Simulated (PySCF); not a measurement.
Molecule: SMILES C[CH2][GeH2][GeH2][SiH3], C$_{2}$H$_{12}$Ge$_{2}$Si.

Bonds (- single, = double, # triple, : aromatic): C1-C2, C2-Ge3, Ge3-Ge4, Ge4-Si5. C1 carries H6, H7, H8; C2 carries H9, H10; Ge3 carries H11, H12; Ge4 carries H13, H14; Si5 carries H15, H16, H17.

Frames of a GFN2-xTB Langevin trajectory at 600 K; GIAO PBE0/pcSseg-1 shieldings in PySCF, gas phase, non-relativistic; equivalent atoms averaged within each frame.

Scale: 13C (186.93 ppm) and 29Si (349.16 ppm) and 1H (31.72 ppm) vs TMS; 73Ge (1330.96 ppm) vs GeMe4 (reference shieldings calculated alike). The references are static minima.

How do the shifts (ppm) fluctuate along the trajectory?

Answers


```
         time (fs)    C1    C2   Ge3   Ge4     Si5  H11/H12  H13/H14  H15/H16/H17  H9/H10  H6/H7/H8
optimised geometry  14.8   9.4  -209  -400  -110.6     3.95     3.27         3.68    1.04      1.23
               250  21.0  20.5  -151  -364  -125.8     5.85     4.26         2.98    2.62      2.45
               425  10.7  19.0  -187  -398  -118.8     5.51     4.08         4.99    1.28      1.06
               625  12.8   6.5  -163  -360   -96.1     5.76     5.25         4.80    0.35      0.81
               800  28.6  14.5  -185  -339   -99.2     5.00     5.00         3.65    1.38      3.68
              1000  16.7   6.9  -177  -341   -89.1     5.33     3.59         5.21    0.66      1.62
    mean of frames  18.0  13.5  -173  -360  -105.8     5.49     4.44         4.32    1.26      1.92
standard deviation   7.1   6.6    15    24    15.7     0.34     0.68         0.96    0.87      1.16
```

5 frames give an uncertainty of the mean of about the standard deviation over 2.2 at best, since frames this close in time may not be independent; classical motion lacks zero-point vibration, and the reference would need the same averaging.

Cost: 6 timed runs behind this (PBE0/pcSseg-1 NMR shielding; inputs of 17 atoms) needed 52 to 85 s of wall time each (median 81 s), on one thread of Intel Xeon Platinum 8259CL or Intel Xeon at 2.5 GHz. The hosts were shared, so the times are rough.
